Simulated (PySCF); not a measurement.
An unknown is described by computed data only.

Formula: C6H8S.

| Item | Value |
| --- | --- |
| 1H NMR | chemical shifts (computed TMS as zero) by class: 4.26 (1 H), 3.21 (3 H), 1.88 (1 H), 1.53 (3 H) ppm [GIAO PBE0/pcSseg-1] |
| UV, first state | lowest singlet excitation: 2.52 eV (492 nm, f = 0.000) [TDDFT PBE0/def2-SVPD] |
| Triplet | lowest triplet excitation (Tamm–Dancoff): 2.03 eV [TDA PBE0/def2-SVPD] |
| Polarisability | 91.3 au [PBE0/def2-SVPD] |
| Dipole | 2.73 D [PBE0/def2-SVPD] |
| UV, strongest line | among the 6 lowest singlet transitions: S4 at 5.80 eV (214 nm, f = 0.254) [TDDFT PBE0/def2-SVPD] |
| 13C NMR | chemical shifts (computed TMS as zero) by class: 276.0 (1 C), 90.1 (1 C), 80.4 (1 C), 52.6 (1 C), 37.3 (1 C), 23.6 (1 C) ppm [GIAO PBE0/pcSseg-1] |
| Rotational structure | rotational constants A, B, C: 3.161, 1.445, 1.348 GHz [GFN2-xTB] |
| NMR, other nuclei | isotropic shieldings of nuclei other than C and H, by class: -524 (1 S) ppm [GIAO PBE0/pcSseg-1] |

Electronic properties: PySCF, gas phase, density fitting. Levels stand in brackets. Geometry: GFN2-xTB, one conformer, isolated molecule. Each NMR value is the plain mean over a class of atoms that symmetry, rotation or inversion makes alike.

Task: Propose a structure and show how it fits.

Result: Numbering: `[CH:1]#[C:2][C@@H:3]([CH3:4])[C:5]([CH3:6])=[S:7]`. Its formula, C6H8S, gives 3 degrees of unsaturation: 0 rings and 3 π bonds in the structure found. 6 carbons fall into 6 classes; from least to most shielded: thiocarbonyl carbon [C5] (276.0 ppm), alkyne carbon [C2] (90.1 ppm), terminal alkyne carbon [C1] (80.4 ppm), propargylic carbon [C3] (52.6 ppm), methyl carbon [C6] (37.3 ppm), methyl carbon [C4] (23.6 ppm). Hydrogen classes from least to most shielded: 1 H on a propargylic carbon, C3 (4.26 ppm), 3 H on a methyl carbon, C6 (3.21 ppm, a mean of values up to 1.0 ppm apart in this geometry), 1 H on a terminal alkyne carbon, C1 (1.88 ppm), 3 H on a methyl carbon, C4 (1.53 ppm, a mean of values up to 0.5 ppm apart in this geometry). The other shieldings belong to: -524 ppm, thiocarbonyl sulfur [S7]. S1 is mainly HOMO→LUMO (weight 0.99); the largest Löwdin shares of the orbital it empties are 0.74 on the thiocarbonyl sulfur, 0.11 on the thiocarbonyl carbon, 0.04 on a methyl carbon and 0.04 on the propargylic carbon, of the orbital it fills 0.41 on the thiocarbonyl sulfur, 0.39 on the thiocarbonyl carbon and 0.05 on a methyl carbon. The optimised geometry has point group C1 and is an asymmetric top. Structure: `C#C[C@@H](C)C(C)=S`. Computed isomers that give other values at the same levels: `Cc1cscc1C` (rotational constant A: 3.648 GHz; this holds for the one conformer computed); `CC(=S)[C@H]1[C@@H]2C[C@@H]21` (static isotropic polarisability: 88.3 au); `CCc1cccs1` (13C chemical shifts (computed TMS as zero) by class: 159.3 (1 C), 132.4 (1 C), 130.6 (1 C), 127.8 (1 C), 29.1 (1 C), 23.4 (1 C) ppm). The assignments are read from this structure; whether some other isomer fits the data as well wasn't checked. The mirror image fits equally.

Conformer computed: `[CH:1]#[C:2][C@@H:3]([CH3:4])[C:5]([CH3:6])=[S:7]`: C2–C3–C5–C6 -63°.

Cost: 5 timed runs behind this (inputs of 15 atoms) needed 21 to 73 s of wall time each (median 29 s), on one thread of Arm Neoverse N1 or Arm Neoverse V1 (where recorded). Among them: PBE0/pcSseg-1 NMR shielding (2 runs), 21 to 29 s each; TDDFT PBE0/def2-SVPD (2 runs), 28 to 29 s each. Each time covers all that its run computed. Some hosts were shared with other jobs, which can slow a run.
